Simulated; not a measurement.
Program: an electronic-structure code. Geometries: PBE0-D4/def2-TZVP. ΔE: electronic, gas phase. CCSD(T)/CBS is the MP2 limit (def2-TZVPP, def2-QZVPP) plus CCSD(T) − MP2 in def2-TZVPP, frozen cores. DFT in def2-TZVPP. def2 core potentials past Kr. For In, Se outer-core shells are correlated without core-valence functions, which leaves a few kJ/mol of doubt a bond. Scalar relativity is left out up to krypton. Each species was taken in one conformer, which may not be the lowest.

`C=CC(=[Se])[SeH]` + `[F][InH][Cl]` → `[F][In]([Cl])[SeH]` + `C=CC=[Se]`  (formal exchange of groups at the Se–C bond)

CCSD(T)/CBS gives -1.28 eV.

Q: Another level gave -1.08 eV. Which?
A. PBE-D4/def2-TZVPP
B. CAM-B3LYP-D4/def2-TZVPP
C. BHLYP-D4/def2-TZVPP
D. r2SCAN/def2-TZVPP

A: A. PBE-D4 -1.08, CAM-B3LYP-D4 -1.22, r2SCAN -1.15, BHLYP-D4 -1.31 eV.

Largest T1 diagnostic among the species: 0.018.

From PBE to PBE0 (25 % exact exchange), in def2-TZVPP and without D4, ΔE moves by −0.10 eV. In def2-TZVPP, CCSD(T) changes the Hartree–Fock value by +0.29 eV (the triples alone add +0.05 eV) and MP2 changes it by +0.36 eV. The D4 term adds +0.08 eV with B3LYP and +0.04 eV with PBE0; it sums over pairs of atoms, weighted by their polarisabilities, and B3LYP, whose exchange is more repulsive, gets the larger term.

B3LYP here is the variant with VWN-RPA as its local correlation; programs differ in this.

CCSD(T)/CBS has its own doubt, a few kJ/mol and more with outer-core shells, so smaller differences from it don't rank the levels.

Wall-clock times of runs on species here (4 to 9 atoms): PBE-D4/def2-TZVPP single point (4 runs), 0.9 to 3.2 s each; CAM-B3LYP-D4/def2-TZVPP single point (4 runs), 1.2 to 6 s each; PBE0-D4/def2-TZVP relaxation (4 runs), 4.7 to 55 s each; PBE0-D4/def2-TZVP vibrational analysis (4 runs), 14 s to 3.8 min each. They ran on 2 to 4 threads of Intel Xeon 6975P-C or Intel Xeon Platinum 8259CL (where recorded). Some hosts were shared, so the times are rough. The program was a development build.
